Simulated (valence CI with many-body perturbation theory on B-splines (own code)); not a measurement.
Level structure of Fl¹¹⁺

Calculated by relativistic CI+MBPT: three valence electrons over a frozen Dirac-Fock core [Rn] 5f14, a basis of 7 s, 7 p, 8 d, 6 f, 4 g, 1 h functions for each j, with the one-electron correlation potential Σ1 (screened to all orders), the two-electron term Σ2, the three-electron term Σ3, Breit, model QED; selected single and double excitations, second order for the rest, scaled by the run's own slope (own B-spline code, finite nucleus).

No measured levels were compared; by estimate terms of the open shell hold to 2 to 4 % of their energy, and close levels can change places. The start configuration was taken from a lighter ion of the sequence.

Levels 1 to 33 of 33, with energies above the lowest level, (6d3/2^3) J=3/2. "Leading %" is the weight of the configuration and term that name the level; weights of strongly mixed levels are sums over their largest components and can fall short, so below about 35 % the name and the second component can differ from the true leading terms, or belong to a minority configuration. In the jj column 3d3/2^4 stands for four electrons in 3d with j = 3/2. Lifetimes count E1, E2, E3, M1 and M2 decay at the calculated energies, and are blank where another channel may lead or the interval is too uncertain; long ones can be off by a factor of two.

```csv
No.,Configuration,Term,J,E (eV),Leading %,Lifetime,Second component,Leading jj
1,6d3,4F,3/2,0.000,50,,36 % 6d3 2D,6d3/2^3 (96 %)
2,6d3,4F,5/2,5.152,84,545 μs,14 % 6d3 2D,6d3/2^2 6d5/2 (98 %)
3,6d3,4P,3/2,5.909,39,675 μs,30 % 6d3 2P,6d3/2^2 6d5/2 (97 %)
4,6d3,2G,7/2,6.474,46,45.0 ms,38 % 6d3 4F,6d3/2^2 6d5/2 (94 %)
5,6d3,4P,1/2,6.542,58,1.74 ms,42 % 6d3 2P,6d3/2^2 6d5/2 (99 %)
6,6d3,2H,9/2,6.616,44,,42 % 6d3 2G,6d3/2^2 6d5/2 (98 %)
7,6d3,4P,5/2,9.360,43,2.94 ms,35 % 6d3 2D,6d3/2^2 6d5/2 (90 %)
8,6d3,4F,7/2,11.555,60,274 μs,36 % 6d3 2G,6d3/2 6d5/2^2 (97 %)
9,6d3,4F,9/2,12.150,52,479 μs,42 % 6d3 2H,6d3/2 6d5/2^2 (96 %)
10,6d3,4P,3/2,12.667,42,220 μs,38 % 6d3 2D,6d3/2 6d5/2^2 (98 %)
11,6d3,2P,1/2,12.855,57,356 μs,42 % 6d3 4P,6d3/2 6d5/2^2 (98 %)
12,6d3,2D,5/2,13.360,39,446 μs,32 % 6d3 4P,6d3/2 6d5/2^2 (90 %)
13,6d3,2H,11/2,13.442,100,1.10 ms,,6d3/2 6d5/2^2 (100 %)
14,6d3,2D,5/2,14.229,48,692 μs,37 % 6d3 2F,6d3/2 6d5/2^2 (95 %)
15,6d3,2F,7/2,14.456,81,838 μs,17 % 6d3 2G,6d3/2 6d5/2^2 (97 %)
16,6d3,2D,3/2,16.706,67,347 μs,24 % 6d3 2P,6d3/2 6d5/2^2 (86 %)
17,6d3,2G,9/2,18.468,52,220 μs,34 % 6d3 4F,6d5/2^3 (97 %)
18,6d3,2D,3/2,20.105,55,215 μs,31 % 6d3 2P,6d5/2^3 (86 %)
19,6d3,2D,5/2,21.501,62,154 μs,21 % 6d3 2F,6d5/2^3 (93 %)
20,6d2 7s,4F,3/2,23.397,80,43.0 μs,18 % 6d2 7s 2D,6d3/2^2 7s (97 %)
21,6d2 7s,4F,5/2,24.224,49,25.8 μs,25 % 6d2 7s 2F,6d3/2^2 7s (94 %)
22,6d2 7s,4P,1/2,26.636,65,21.9 μs,24 % 6d2 7s 2S,6d3/2^2 7s (93 %)
23,6d2 7s,4F,7/2,29.457,89,25.2 μs,9 % 6d2 7s 2F,6d3/2 6d5/2 7s (98 %)
24,6d2 7s,4F,5/2,30.086,48,23.6 μs,20 % 6d2 7s 2F,6d3/2 6d5/2 7s (96 %)
25,6d2 7s,4P,3/2,30.811,85,22.9 μs,9 % 6d2 7s 2D,6d3/2 6d5/2 7s (99 %)
26,6d2 7s,2G,9/2,31.322,55,22.5 μs,44 % 6d2 7s 4F,6d3/2 6d5/2 7s (92 %)
27,6d2 7s,2F,5/2,31.337,48,17.3 μs,38 % 6d2 7s 4P,6d3/2 6d5/2 7s (98 %)
28,6d2 7s,2P,3/2,32.200,41,18.5 μs,36 % 6d2 7s 2D,6d3/2 6d5/2 7s (92 %)
29,6d2 7s,2G,7/2,32.247,72,20.2 μs,27 % 6d2 7s 2F,6d3/2 6d5/2 7s (99 %)
30,6d2 7s,2P,1/2,32.887,74,16.3 μs,21 % 6d2 7s 4P,6d3/2 6d5/2 7s (94 %)
31,6d2 7s,4F,9/2,36.476,56,19.1 μs,44 % 6d2 7s 2G,6d5/2^2 7s (93 %)
32,6d2 7s,2D,5/2,37.594,52,17.3 μs,40 % 6d2 7s 4P,6d5/2^2 7s (99 %)
33,6d2 7s,2F,7/2,37.903,63,14.7 μs,26 % 6d2 7s 2G,6d5/2^2 7s (97 %)
```

The ionisation energy to 6d2 3F_2 of the next ion comes out as 178.45 eV. All 33 levels together are meant to be complete up to 37.936 eV.

Run time: the calculation behind this took 87 s of wall time on one thread of Arm Neoverse V1. The host was shared, so the time is rough.
